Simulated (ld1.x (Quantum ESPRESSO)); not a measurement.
**PBE ultrasoft dataset for H (Z = 1), scalar-relativistic all-electron reference.**

* Element: hydrogen
* Generator: ld1.x (Quantum ESPRESSO) 7.5
* Type: ultrasoft
* Functional: PBE
* Relativity: scalar-relativistic
* Frozen core: none
* Valence charge: 1
* Reference configuration: 1s1
* Partial waves: 1s (bound): rcut 0.75, rcutus 1.00 bohr; 1s channel at -0.05 Ry: rcut 0.75, rcutus 1.00 bohr; 2p channel at -0.05 Ry: rcut 0.65, rcutus 0.80 bohr; 2p channel at 2.65 Ry: rcut 0.65, rcutus 0.80 bohr
* Local potential: all-electron potential smoothed inside 0.90 bohr (lloc = -2)
* Core correction: none
* Augmentation charge: PSQ, radius 0.60 bohr

What the tests gave:

```
Cutoffs needed                            : 18 Ry and 35 Ry (the cutoffs (Ry, on a coarse ladder) from which the occupation-weighted sum of valence levels, in a spherical-Bessel basis at the reference potential, stays within 10 and 1 mRy of its value at 400 Ry)
Ghost test                                : no extra level below or beside the all-electron valence levels (s, p, d, f tested) (spherical-Bessel basis up to 400 Ry, 20 bohr box)
Lowest eigenvalue of the overlap operator : 0.99 (s channel)
Density cutoff estimated by the generator : 682 Ry
```

Generation and tests took about 0.37 s on one core of a shared server CPU.
